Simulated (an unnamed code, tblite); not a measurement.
Forces on In(NCMe)H3 (C2H6InN) at its PBE-D4/def2-SVP geometry. Charge 0, multiplicity 1.

In the def2 sets In takes a core potential; there is no spin–orbit coupling. The xTB rows come from tblite.

GFN1-xTB (tblite), largest force 2.26 eV/Å:

```xyz
10
positions Å, forces eV/Å
In   -0.207   -0.372   -2.657   -0.013   -0.028   -0.176
N    -0.021   -0.026   -0.252    0.176    0.303    2.228
C     0.070    0.131    0.900   -0.155   -0.267   -1.957
C     0.182    0.325    2.334    0.023    0.038    0.286
H     0.036    1.394    2.587    0.073   -0.557   -0.163
H     1.185    0.009    2.685   -0.521    0.159   -0.213
H    -0.586   -0.275    2.862    0.395    0.306   -0.305
H     0.022   -2.107   -2.588   -0.054    0.454    0.039
H     1.151    0.651   -3.078   -0.344   -0.254    0.167
H    -1.832    0.269   -2.792    0.421   -0.156    0.094
```

GFN2-xTB (tblite), largest force 2.45 eV/Å:

```
In 0.016 0.028 0.201
N 0.192 0.330 2.425
C -0.130 -0.224 -1.632
C -0.016 -0.028 -0.207
H 0.065 -0.547 -0.229
H -0.508 0.144 -0.278
H 0.375 0.286 -0.366
H -0.054 0.404 -0.026
H -0.318 -0.240 0.089
H 0.379 -0.151 0.023
```

B97M-V/def2-TZVP (unnamed code), largest force 2.44 eV/Å:

```
In 0.005 0.010 0.069
N 0.191 0.328 2.412
C -0.153 -0.262 -1.922
C 0.022 0.036 0.267
H 0.094 -0.705 -0.191
H -0.660 0.204 -0.256
H 0.502 0.391 -0.372
H -0.003 0.017 -0.006
H -0.014 -0.011 0.000
H 0.016 -0.007 -0.003
```

Wall-clock with 10 atoms in the input: B97M-V/def2-TZVP single point in the unnamed code, 8.5 s on 4 threads, on Arm Neoverse V1. The hosts were shared, and the unnamed code was a development build.
